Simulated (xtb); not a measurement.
Input for xtb:
```
$ xtb mol.xyz --gfn 2 --chrg -1 --alpb toluene --json

# file mol.xyz
5

C     -0.51390156     0.07626767     0.02223563
O      0.76449148    -0.11345749    -0.03307821
H     -1.00021609    -0.07494676     1.06091615
H     -0.87862308     1.13345583    -0.27366344
H     -1.15368332    -0.60845513    -0.65604075
```

### Question
What does this run give for the partial charges in atom order, total energy, HOMO-LUMO gap?

### Answer

```
Property                                                                Result
-----------------------------  -----------------------------------------------
partial charges in atom order  C1 0.20, O2 -0.80, H3 -0.13, H4 -0.13, H5 -0.13
total energy                                                      -7.963069 Ha
HOMO-LUMO gap                                                         10.93 eV
```
